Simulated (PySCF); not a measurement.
Species: C4H4BBrO.
SMILES: `Bc1ccoc1Br`

The closed-shell ground state was solved at several levels (PySCF, density fitting, gas phase). Isolated species at its PBE0-D3(BJ)/def2-SVP geometry, gas phase. The calculation is non-relativistic and has no spin–orbit coupling, an omission that weighs most on bromine.

| level | basis functions | total energy (Eh) | HOMO (eV) | LUMO (eV) | gap (eV) | dipole (D) |
| --- | --- | --- | --- | --- | --- | --- |
| CAM-B3LYP/pcSseg-1 | 163 | -2828.7156 | -8.21 | -0.84 | 7.37 | 1.48 |
| PBE0/cc-pVTZ | 279 | -2828.5507 | -6.94 | -1.91 | 5.03 | 1.65 |
| PBE0/aug-cc-pVDZ | 210 | -2828.4248 | -6.97 | -1.96 | 5.01 | 1.60 |
| PBE0/def2-SVP | 136 | -2827.9224 | -6.95 | -1.87 | 5.08 | 1.55 |
| B97-2/pcSseg-1 | 163 | -2829.3022 | -6.78 | -1.94 | 4.84 | 1.56 |
| PBE0/cc-pVDZ | 131 | -2828.4102 | -6.86 | -1.80 | 5.06 | 1.64 |
| PBE0/6-31G* | 124 | -2828.1083 | -6.79 | -1.66 | 5.13 | 1.72 |

(1) Estimate the row for PBE0/def2-TZVP, a basis of 258 functions; the other rows only guide the guess.

(2) Over all these levels, which gives the widest orbital gap and which the narrowest?

(3) How much does the basis alone move the frontier levels among the 6 PBE0 rows (the withheld one included)?

(4) How far do the dipole and the HOMO energy spread over the levels?

## Answers

(1) Total energy -2828.5122 Eh, HOMO -6.95 eV, LUMO -1.93 eV, gap 5.02 eV, dipole 1.63 D.

(2) CAM-B3LYP/pcSseg-1 (range-separated hybrid) has the widest, 7.37 eV, and B97-2/pcSseg-1 (global hybrid, 21 % exact exchange) the narrowest, 4.84 eV. The two share the basis. From the narrowest to the widest the HOMO moves by -1.43 eV and the LUMO by +1.10 eV.

(3) The HOMO by 0.18 eV and the LUMO by 0.30 eV. By rising basis size (HOMO, LUMO in eV): 6-31G* -6.79, -1.66; cc-pVDZ -6.86, -1.80; def2-SVP -6.95, -1.87; aug-cc-pVDZ -6.97, -1.96; def2-TZVP -6.95, -1.93; cc-pVTZ -6.94, -1.91.

(4) The dipole runs from 1.48 to 1.72 D (mean 1.60 D) and the HOMO from -8.21 to -6.78 eV.

Time and hardware: 8 timed runs behind this (inputs of 11 atoms) took 16 to 55 s of wall time each (median 23 s), on one thread of Arm Neoverse V1. For example: PBE0/6-31G* NMR shielding, 16 s; PBE0/def2-SVP NMR shielding, 17 s; B97-2/pcSseg-1 NMR shielding, 19 s; CAM-B3LYP/pcSseg-1 NMR shielding, 28 s; PBE0/def2-TZVP NMR shielding, 48 s; PBE0/cc-pVTZ NMR shielding, 55 s. Each time covers all that its run computed. The hosts were shared, so the times are rough.
